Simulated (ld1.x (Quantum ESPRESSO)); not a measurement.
**Building the RRKJ potential for terbium (Tb) (PBE, scalar-relativistic).**

ld1.x (Quantum ESPRESSO) 7.5 input, shortened:

```
&input
   title='Tb', zed=65., rel=1, dft='PBE', iswitch=3,
   config='[Xe] 4f9 5d0 6s1.5 6p0.5'
 /
 &inputp
   pseudotype=2, tm=.false., lloc=0,
   nlcc=.false.
 /
4
5P  2  1   6.00   0.00  2.40  2.40  0.0
5D  3  2   0.00   0.00  3.55  3.55  0.0
4F  4  3   9.00   0.00  1.30  1.30  0.0
5S  1  0   2.00   0.00  1.65  1.65  0.0
 &test
   configts(1)='4f9 5s2 5p6 5d0 6s1.5 6p0.5'
 /
```

Occupied shells without a wave of their own: 6p, 6s. They enter only through the test configuration that unscreens the potential.

(1) Estimate the cutoffs (Ry, on a coarse ladder) from which the occupation-weighted sum of valence levels, in a spherical-Bessel basis at the reference potential, stays within 10 and 1 mRy of its value at 400 Ry.

(2) What does a ghost test show?

(3) Which valence shell sets the plane-wave cutoff?

(4) Tests: 4f9 5s2 5p6 5d0 6s2 6p0; 4f9 5s2 5p6 5d0 6s1 6p0; 4f9 5s2 5p6 5d0 6s0 6p0; 4f9 5s2 5p5 5d0 6s2 6p0; 4f9 5s2 5p6 5d0 6s0 6p2; 4f9 5s2 5p6 5d0.5 6s1.5 6p0; 4f8 5s2 5p6 5d0 6s0 6p0. Which has the largest error in its energy relative to the reference configuration, and how large is it?

Answers

(1) 180 Ry and 260 Ry.

(2) No extra level below or beside the all-electron valence levels (p, d, f, s tested).

(3) 4f: its level needs 180 Ry to come within 1 mRy, against 70 Ry for 5s.

(4) 4f8 5s2 5p6 5d0 6s0 6p0, with -593 meV (all-electron minus pseudo) on +41.70 eV.

Run time: the calculation behind this took 3.6 s of wall time on one thread (processor not recorded).
